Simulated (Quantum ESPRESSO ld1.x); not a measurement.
Cm V, configuration [Rn] 5f6. All-electron calculation, scalar-relativistic Kohn-Sham, LDA (Slater exchange, Perdew-Zunger correlation), spin-polarised, spherical densities, point nucleus; open shells are filled with parallel spins first. Program: ld1.x of Quantum ESPRESSO 7.5.

Unscreened Slater integrals over Kohn-Sham orbitals (eV). They are taken over the spin-up orbitals.

| integral | value |
|---|---|
| F0(5f,5f) | 21.654 |
| F2(5f,5f) | 10.876 |
| F4(5f,5f) | 7.1303 |
| F6(5f,5f) | 5.2438 |
| F0(5f,6p) | 17.306 |
| F2(5f,6p) | 7.7483 |
| G2(5f,6p) | 4.9682 |
| G4(5f,6p) | 3.7218 |
| F0(5f,6s) | 19.707 |
| G3(5f,6s) | 6.2039 |
| F0(5f,5d) | 24.970 |
| F2(5f,5d) | 12.023 |
| F4(5f,5d) | 7.7945 |
| G1(5f,5d) | 14.389 |
| G3(5f,5d) | 8.9145 |
| G5(5f,5d) | 6.3715 |
| F0(6p,6p) | 15.344 |
| F2(6p,6p) | 8.4407 |
| F0(6p,6s) | 16.656 |
| G1(6p,6s) | 10.384 |
| F0(6p,5d) | 18.623 |
| F2(6p,5d) | 6.3303 |
| G1(6p,5d) | 1.8414 |
| G3(6p,5d) | 1.7779 |
| F0(6s,6s) | 18.579 |
| F0(6s,5d) | 21.793 |
| G2(6s,5d) | 3.8038 |
| F0(5d,5d) | 30.449 |
| F2(5d,5d) | 16.124 |
| F4(5d,5d) | 11.002 |

Derived for the open shells (J is the average intra-shell exchange parameter used in DFT+U). 5f: F4/F2 = 0.656, F6/F2 = 0.482, J = (286 F2 + 195 F4 + 250 F6)/6435 = 0.9032 eV.

The calculation behind this took 2.5 s on one thread (processor not recorded).
